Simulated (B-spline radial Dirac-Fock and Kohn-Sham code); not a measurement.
# Electron momentum distribution of Np: Compton profiles

System: the Np atom in the configuration [Rn] 5f4 6d1 7s2.

Method: the impulse approximation on relativistic Hartree-Fock (Dirac-Fock) wave functions, averaged over the configuration. Computed with a radial finite-basis atomic code. pz is in atomic units of momentum; subshell profiles are per electron, for a selection of subshells; open shells are spread over both j values by their weights.

```tsv
pz	J total	J 2s1/2	J 6p3/2	J 6d5/2	J 7s1/2	tabulated J
0	14.20	0.0262	0.440	0.580	1.87	14.2
0.1	13.67	0.0262	0.440	0.580	1.61	13.7
0.2	12.48	0.0262	0.439	0.578	1.05	12.4
0.3	11.32	0.0262	0.434	0.567	0.530	11.3
0.4	10.52	0.0262	0.422	0.536	0.227	10.5
0.5	10.00	0.0262	0.403	0.482	0.104	9.98
0.6	9.591	0.0262	0.374	0.414	0.0725	9.59
0.8	8.773	0.0262	0.297	0.273	0.0680	8.78
1	7.916	0.0262	0.211	0.162	0.0519	7.92
1.2	7.153	0.0261	0.136	0.0896	0.0305	7.16
1.4	6.547	0.0261	0.0813	0.0473	0.0155	6.55
1.6	6.085	0.0260	0.0475	0.0243	0.00794	6.09
1.8	5.723	0.0260	0.0299	0.0129	0.00511	5.72
2	5.416	0.0259	0.0225	0.00767	0.00444	5.42
2.5	4.716	0.0258	0.0200	0.00497	0.00416	4.71
3	4.040	0.0256	0.0177	0.00482	0.00283	4.04
4	2.992	0.0250	0.00705	0.00278	0.000741	2.99
5	2.424	0.0244	0.00240	0.00101	0.000466	2.42
7	1.803	0.0228	0.00178	0.000317	0.000271	1.80
10	1.106	0.0197	0.000459	0.000215	5.67e-05	1.10
15	0.5467	0.0140	0.000190	3.11e-05	3.09e-05	0.550
20	0.3136	0.00883	8.73e-05	2.25e-05	6.59e-06	0.310
30	0.1268	0.00275	1.36e-05	1.06e-05	4.18e-06	0.130
40	0.06112	0.000922	1.20e-05	2.85e-06	1.24e-06	0.0610
60	0.02014	0.000622	3.82e-06	< 1e-6	< 1e-6	0.0200
100	0.004796	0.000342	< 1e-6	< 1e-6	< 1e-6	0.00480
```

J(0) = 14.20. The 7s1/2 subshell gives the largest part, 26 %.

Mean momentum ⟨p⟩ by subshell (a.u.): 1s1/2 114, 2s1/2 40.4, 2p1/2 52.3, 2p3/2 41.9, 3s1/2 20.0, 3p1/2 23.8, 3p3/2 20.6, 3d3/2 24.8, 3d5/2 23.8, 4s1/2 10.7, 4p1/2 12.0, 4p3/2 10.7, 4d3/2 12.1, 4d5/2 11.7, 4f5/2 12.8, 4f7/2 12.6, 5s1/2 5.33, 5p1/2 5.74, 5p3/2 5.13, 5d3/2 5.20, 5d5/2 5.02, 5f5/2 3.78, 5f7/2 3.69, 6s1/2 2.26, 6p1/2 2.28, 6p3/2 1.94, 6d3/2 1.29, 6d5/2 1.22, 7s1/2 0.588.

Tabulated profile: Biggs, Mendelsohn and Mann, At. Data Nucl. Data Tables 16, 201 (1975), a Hartree-Fock calculation.
